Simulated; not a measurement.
Reactions of H4O2Si2 (`O[Si]O[SiH3]`).

Calculated with an electronic-structure code (gas phase, PBE0-D4/def2-TZVP geometries, no zero-point term in ΔE). CBS: MP2 limit from def2 TZ/QZ plus the TZ coupled-cluster correction, frozen cores. Small cases extrapolate CCSD(T) itself. Functionals use def2-TZVPP. B3LYP here is the variant with VWN-RPA as its local correlation; programs differ in this. For Br outer-core shells are correlated without core-valence functions, which leaves a few kJ/mol of doubt a bond. Scalar relativity is left out up to krypton. Each species was taken in one conformer, which may not be the lowest.

```tsv
reaction	B3LYP-D4 (kJ/mol)	CCSD(T)/CBS(def2) (kJ/mol)
`O[Si]O[SiH3]` + HBr → `[SiH3]O[Si]Br` + H₂O	3	2
`O[Si]O[SiH3]` + `CBS` → `CBS[SiH3]` + `O[Si]O`	51	46
`O[Si]O[SiH3]` + `[SH][AlH][SH]` → `[SiH3][S][AlH][SH]` + `O[Si]O`	39	34
`O[Si]O[SiH3]` + `O[SiH3]` → `[SiH3]O[Si]O[SiH3]` + H₂O	-12	-13
`O[Si]O[SiH3]` → `O[Si]O` + `[SiH2]`	331	336
`O[Si]O[SiH3]` + HCl → `O[Si]Cl` + `O[SiH3]`	18	18
`O[Si]O[SiH3]` + CH₃SH → `CS[Si]O` + `O[SiH3]`	57	55
`O[Si]O[SiH3]` + `CN(C)C` → `CN(C)[Si]O` + `CO[SiH3]`	87	93
`O[Si]O[SiH3]` + H₂S → `[SiH3]O[Si]S` + H₂O	52	50
`O[Si]O[SiH3]` + H–F → `O[Si]F` + `O[SiH3]`	-26	-22
```

Largest T1 diagnostic: 0.015, for `O[Si]O`.

Extrapolated directly: `O[Si]O[SiH3]` → `O[Si]O` + `[SiH2]`; `O[Si]O[SiH3]` + H₂S → `[SiH3]O[Si]S` + H₂O.

Wall times of runs on species here (2 to 13 atoms): PBE0-D4/def2-TZVPP single point (23 runs), 0.15 to 6 s each; PBE0-D4/def2-TZVP vibrational analysis (22 runs), 0.8 s to 3.4 min each. They ran on 2 to 4 threads of various AMD EPYC, Arm Neoverse and Intel Xeon processors (where recorded). Some hosts were shared with other jobs. The program was a development build.
